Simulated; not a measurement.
Candidate structures and what became of them. C2H8GaN. Multiplicity 1 throughout.

A. C[CH2][GaH][NH2]
B. [CH3][Ga]([CH3])[NH2]
C. C[NH][GaH][CH3]
D. C[N](C)[GaH2]
E. CC[NH][GaH2]

Problem. Pick the start whose final structure lies lowest (PBE0/def2-TZVP, restricted).

Solution. B (final structure: same bonds; C2v).

```tsv
	first stationary point	final structure	point group	ΔE (kcal/mol)
A	very flat minimum	same bonds	C1	11.1
B	minimum	same bonds	C2v	0.0
C	minimum	same bonds	Cs	16.2
D	minimum	same bonds	C2v	29.8
E	minimum	same bonds	C1	21.7
```

ΔE is the electronic energy of the final structure above the lowest one found. Bonds are judged by distance (1.2 times the sum of covalent radii, 1.32 for bridging hydrogen, 1.5 where pieces are held stiffly; atoms across a flat four-ring of two O, N, S or halogen bridges, and doubly bridged s-block atoms, are not joined). A few starts can't show that the lowest structure is among them. Each isomer stands in the conformation that its start led to.
